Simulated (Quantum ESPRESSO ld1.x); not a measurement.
Results of a calculation; reference values are marked as such.
Species: the fermium ion Fm72+. Configuration: [Ar] 3d10 (the NIST ground configuration).

Code: ld1.x of Quantum ESPRESSO 7.5. Model: Dirac Kohn-Sham, PBEsol, spin-unpolarised, spherical densities, point nucleus.

Energy parts (eV):
| part | energy |
|---|---|
| total | -813508 |
| kinetic | 1085634 |
| electron-nucleus | -2001674 |
| Hartree | 112250 |
| exchange-correlation | -9718 |

Orbitals (lengths in bohr, moments of r in powers of bohr):
| orbital | occ. | eigenvalue (eV) | <r^2> | <1/r> | small-component weight |
|---|---|---|---|---|---|
| 1s1/2 | 2 | -147613 | 0.0002039 | 145.0 | 1.56e-01 |
| 2s1/2 | 2 | -32455.4 | 0.002948 | 37.46 | 3.76e-02 |
| 2p1/2 | 2 | -31559.3 | 0.001990 | 37.25 | 3.77e-02 |
| 2p3/2 | 4 | -25666.8 | 0.003133 | 25.20 | 3.07e-02 |
| 3s1/2 | 2 | -11791.2 | 0.01850 | 13.75 | 1.36e-02 |
| 3p1/2 | 2 | -11403.6 | 0.01640 | 13.60 | 1.35e-02 |
| 3p3/2 | 4 | -9947.45 | 0.02176 | 10.40 | 1.15e-02 |
| 3d3/2 | 4 | -9390.71 | 0.01598 | 10.26 | 1.13e-02 |
| 3d5/2 | 6 | -9104.76 | 0.01735 | 9.682 | 1.09e-02 |

The highest occupied level is 3d5/2 at -9104.8 eV. The density falls to 0.001 e/bohr^3 at r = 0.47 bohr.

Run time: the calculation behind this took 0.58 s of wall time on one thread (processor not recorded).
